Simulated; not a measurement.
Molecule: C$_{2}$H$_{8}$NSi (charge 0, doublet). It need not be the lowest isomer of its formula. SMILES: CN(C)[SiH2]
Geometry from a B3LYP-D3(BJ)/def2-TZVP optimisation:
```xyz
12

Si    -0.7167    -0.8665    -0.8411
N      0.1075     0.2279     0.2171
C      0.6887     1.4674    -0.2603
H      0.2695     1.7357    -1.2297
H      0.4728     2.2820     0.4402
H      1.7791     1.3973    -0.3644
C      0.5980    -0.1837     1.5179
H      0.3796     0.5861     2.2666
H      0.1133    -1.1077     1.8324
H      1.6832    -0.3481     1.5152
H     -1.5228    -0.0226    -1.7723
H     -1.6144    -1.6893     0.0226
```
Charge 0, spin multiplicity 2.

Computed values are from the program. Valence correlation only, unless marked. UHF or UKS for open shells. Spin-orbit coupling is left out. No relativistic terms. CBS marks a two-point X^-3 extrapolation of the correlation energy; Hartree-Fock from the larger set. The bracket is a focal-point correction in the basis named.

Task: What is the dipole moment at CCSD(T)/aug-cc-pV(D+d)Z?

Result: 1.63 D.

Task: What is the T1 diagnostic at CCSD/cc-pV(T+d)Z?

Result: 0.016.

Task: What is the total energy at RI-MP2/CBS(cc-pV(T+d)Z,cc-pV(Q+d)Z)+[CCSD(T)-MP2]/cc-pV(T+d)Z?

Result: -424.6444 Eh.

Task: What is the atomisation energy De at RI-MP2/CBS(cc-pV(T+d)Z,cc-pV(Q+d)Z)+[CCSD(T)-MP2]/cc-pV(T+d)Z?

Result: 997.0 kcal/mol.
